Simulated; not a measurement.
The numbers below are computed, except where a source is named.
All-electron atom: Ds in [Rn] 5f14 6d9 7s1 (a chosen configuration; the ground configuration is not known).

Code: a radial shooting solver on a logarithmic mesh with Libxc functionals. Model: scalar-relativistic Kohn-Sham, r2SCAN, spin-unpolarised, spherical densities, finite nucleus; meta-GGA in the generalised Kohn-Sham scheme; Fermi nuclear charge, rms radius 6.05 fm (estimated from 0.836 A^(1/3) + 0.57 fm).

Energy parts (hartree):
| part | energy |
|---|---|
| total | -44680.0211 |
| kinetic | 58219.6191 |
| electron-nucleus | -118266.9848 |
| Hartree | 16026.1566 |
| exchange-correlation | -658.8120 |

Orbitals (lengths in bohr, moments of r in powers of bohr):
orbital  occ.  eigenvalue (hartree)      <r^2>      <r>
1s          2             -6728.861  0.0001500  0.01016
2s          2             -1358.984   0.002184  0.04261
2p          6             -1034.298   0.002233  0.04255
3s          2             -362.8523    0.01417   0.1110
3p          6             -275.7956    0.01679   0.1201
3d         10             -220.6879    0.01432   0.1108
4s          2             -102.6758    0.06340   0.2370
4p          6             -74.43269    0.07935   0.2644
4d         10             -53.35982    0.08570   0.2731
4f         14             -33.52270    0.07806   0.2601
5s          2             -25.95788     0.2484   0.4715
5p          6             -16.68946     0.3301   0.5426
5d         10              -9.07969     0.4267   0.6138
5f         14              -2.07673     0.6607   0.7516
6s          2              -4.39880      1.069   0.9788
6p          6              -1.98211      1.708    1.233
6d          9              -0.21459      4.421    1.929
7s          1              -0.29712      7.897    2.634

The highest occupied level is 6d at -5.839 eV. Summed over all electrons, <r^2> = 78.91 bohr^2, which gives a Langevin (diamagnetic) susceptibility term of -62.5 x 10^-6 cm^3/mol. The electron density at the nucleus is 3.361e+07 e/bohr^3 (large components only).

Time and hardware: the calculation behind this took 0.17 s of wall time on one thread (processor not recorded).
